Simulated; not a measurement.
Program: an electronic-structure code. Geometries: PBE0-D4/def2-TZVP. ΔE: electronic, gas phase. CBS: MP2 limit from def2 TZ/QZ plus the TZ coupled-cluster correction, frozen cores. This one scheme is used for every species. Functionals use def2-TZVPP. B3LYP here is the variant with VWN-RPA as its local correlation; programs differ in this. HSE06 is defined as in plane-wave codes. Each species was taken in one conformer, which may not be the lowest.

Reaction (hydrogenolysis of a C–O bond): `CC(C)COC(C)(C)C` + H₂ → `CC(C)C` + `CC(C)(C)O`

`CC(C)COC(C)(C)C`:

Z-matrix (Å, degrees):
```
C
C 1 1.520
H 1 1.091 2 111.0
H 1 1.095 2 110.5 3 -119.9
H 1 1.093 2 111.1 3 120.7
C 2 1.518 1 111.3 3 56.4
C 2 1.521 1 111.5 3 179.4
H 2 1.097 1 108.5 3 -60.9
O 6 1.404 2 108.8 1 -62.4
H 6 1.101 2 108.9 1 59.2
H 6 1.099 2 109.4 1 176.4
H 7 1.092 2 111.0 1 57.8
H 7 1.093 2 111.7 1 178.2
H 7 1.095 2 110.9 1 -61.5
C 9 1.427 6 117.9 2 169.4
C 15 1.524 9 111.3 6 55.0
C 15 1.525 9 110.6 6 -68.6
C 15 1.519 9 103.9 6 173.4
H 16 1.092 15 110.1 9 172.3
H 16 1.092 15 110.4 9 52.8
H 16 1.092 15 111.9 9 -68.2
H 17 1.092 15 110.1 9 -53.9
H 17 1.092 15 110.2 9 -173.5
H 17 1.092 15 112.0 9 67.0
H 18 1.092 15 110.1 9 58.5
H 18 1.092 15 110.2 9 -60.8
H 18 1.092 15 110.8 9 178.7
```

H₂:

```xyz
2

H     0.317    0.145   -0.133
H    -0.317   -0.145    0.133
```

`CC(C)C`:

Cartesian coordinates in Å:
```
C -1.416 -0.112 -0.287
C -0.028 0.397 0.073
C 0.941 0.201 -1.084
C 0.489 -0.277 1.336
H -2.125 0.052 0.529
H -1.806 0.388 -1.177
H -1.391 -1.187 -0.493
H -0.104 1.474 0.272
H 1.049 -0.862 -1.320
H 1.933 0.590 -0.843
H 0.590 0.708 -1.987
H 1.474 0.104 1.617
H 0.582 -1.358 1.185
H -0.188 -0.117 2.179
```

`CC(C)(C)O`:

```xyz
15

C    -1.274    0.655   -0.148
C     0.166    0.174   -0.033
C     0.528   -0.097    1.415
C     0.388   -1.068   -0.886
O     1.053    1.209   -0.452
H    -1.416    1.564    0.440
H    -1.526    0.877   -1.190
H    -1.976   -0.103    0.209
H     0.397    0.808    2.012
H     1.572   -0.409    1.490
H    -0.103   -0.885    1.831
H    -0.249   -1.893   -0.558
H     1.430   -1.387   -0.824
H     0.153   -0.863   -1.935
H     0.857    1.416   -1.371
```

```
             level  ΔE (kcal/mol)  difference from CCSD(T)/CBS
       LDA (SPW92)          -20.5                          2.4
            PBE-D4          -22.2                          0.7
         revPBE-D4          -20.7                          2.2
           BLYP-D4          -21.2                          1.7
         r2SCAN-D4          -22.4                          0.5
            B97M-V          -23.3                         -0.4
           PBE0-D4          -23.3                         -0.4
          B3LYP-D4          -22.4                          0.5
        r2SCANh-D4          -22.8                          0.1
        r2SCAN0-D4          -23.3                         -0.4
          HSE06-D4          -23.4                         -0.5
          BHLYP-D4          -23.5                         -0.6
      CAM-B3LYP-D4          -22.6                          0.3
           ωB97M-V          -22.5                          0.4
            B2PLYP          -24.9                         -2.0
          PBE-QIDH          -24.3                         -1.4
               PBE          -25.1                         -2.2
            revPBE          -27.2                         -4.3
              BLYP          -26.6                         -3.7
            r2SCAN          -23.6                         -0.7
              PBE0          -25.9                         -3.0
             B3LYP          -26.6                         -3.7
           r2SCANh          -24.0                         -1.1
           r2SCAN0          -24.7                         -1.8
             HSE06          -25.9                         -3.0
             BHLYP          -26.8                         -3.9
         CAM-B3LYP          -25.4                         -2.5
       HF/def2-SVP          -27.2                         -4.3
      MP2/def2-SVP          -21.1                          1.8
     CCSD/def2-SVP          -22.3                          0.6
  CCSD(T)/def2-SVP          -20.9                          2.0
     HF/def2-TZVPP          -28.8                         -5.9
    MP2/def2-TZVPP          -22.2                          0.7
SCS-MP2/def2-TZVPP          -23.1                         -0.2
   CCSD/def2-TZVPP          -23.9                         -1.0
CCSD(T)/def2-TZVPP          -22.4                          0.5
     HF/def2-QZVPP          -28.9                         -6.0
    MP2/def2-QZVPP          -22.6                          0.3
     MP2/CBS(def2)          -22.8                          0.1
    CCSD/CBS(def2)          -24.5                         -1.6
       CCSD(T)/CBS          -22.9                            0
```

Largest T1 diagnostic among the species: 0.010.

From r2SCAN to r2SCAN0 (25 % exact exchange), in def2-TZVPP and without D4, ΔE moves by −1.1 kcal/mol. At CCSD(T), def2-SVP lies +2.1 kcal/mol from the extrapolated value and def2-TZVPP +0.6 kcal/mol. Leaving LDA and LC-ωPBE aside and taking each functional with its dispersion term where it has one, the values spread over 4.1 kcal/mol, from B2PLYP to revPBE-D4. LDA lies +4.6 kcal/mol from PBE without D4.

CCSD(T)/CBS has its own doubt, a few kJ/mol and more with outer-core shells, so smaller differences from it don't rank the levels.

Wall times of runs on species here (2 to 27 atoms): CCSD(T)/def2-QZVPP single point, 0.15 s on 2 threads; r2SCAN-D4/def2-TZVPP single point (4 runs), 0.2 to 7.5 s each on 2 to 4 threads, plus one NVIDIA H100 GPU for one of the runs; CAM-B3LYP-D4/def2-TZVPP single point (4 runs), 0.1 to 6.5 s each on 2 to 4 threads, plus one NVIDIA H100 GPU for one of the runs; PBE0-D4/def2-TZVPP single point (4 runs), 0.05 to 8.5 s each on 2 to 4 threads, plus one NVIDIA H100 GPU for one of the runs; wB97M-V/def2-TZVPP single point (4 runs), 0.15 to 19 s each on 2 to 4 threads, plus one NVIDIA H100 GPU for one of the runs; CCSD(T)/def2-TZVPP single point (4 runs), 0.1 s to 17 min each on 2 to 4 threads, plus one NVIDIA H100 GPU for one of the runs. They ran on various AMD EPYC, Arm Neoverse and Intel Xeon processors (where recorded). Some hosts and some GPUs were shared, so the times are rough. The program was a development build.
